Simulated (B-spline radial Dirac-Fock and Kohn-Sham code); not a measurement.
## Form factor and incoherent scattering function of Bk³⁺

System: Bk³⁺, [Rn] 5f7 7s1 (not the ground configuration).

Model: configuration-average Dirac-Fock orbitals. Program: a B-spline atomic structure program. f₀ is the Fourier transform of the spherical electron density, S the Waller-Hartree incoherent function, and s = sin θ/λ.

| s (Å⁻¹) | f₀ | S |
| --- | --- | --- |
| 0 | 94.000 | 0.000 |
| 0.05 | 92.986 | 1.157 |
| 0.1 | 90.223 | 3.872 |
| 0.15 | 86.338 | 7.008 |
| 0.2 | 81.929 | 10.067 |
| 0.25 | 77.397 | 12.935 |
| 0.3 | 72.985 | 15.638 |
| 0.35 | 68.836 | 18.226 |
| 0.4 | 65.022 | 20.689 |
| 0.45 | 61.557 | 22.994 |
| 0.5 | 58.422 | 25.139 |
| 0.6 | 52.976 | 29.079 |
| 0.7 | 48.375 | 32.727 |
| 0.8 | 44.408 | 36.132 |
| 0.9 | 40.950 | 39.295 |
| 1 | 37.910 | 42.232 |
| 1.1 | 35.208 | 44.942 |
| 1.2 | 32.776 | 47.409 |
| 1.4 | 28.515 | 51.603 |
| 1.6 | 24.879 | 55.008 |
| 1.8 | 21.811 | 57.938 |
| 2 | 19.314 | 60.591 |
| 2.5 | 15.245 | 66.446 |
| 3 | 13.019 | 71.284 |
| 3.5 | 11.328 | 75.031 |
| 4 | 9.734 | 77.851 |
| 5 | 7.100 | 81.797 |
| 6 | 5.573 | 84.520 |

f₀ starts at the number of electrons, 94, and has fallen to half at s ≈ 0.73 Å⁻¹. The sum of ⟨r²⟩ over the electrons is 56.50 bohr².

Values without a named source are computed, but for edge energies of neutral atoms, which are taken from tables.
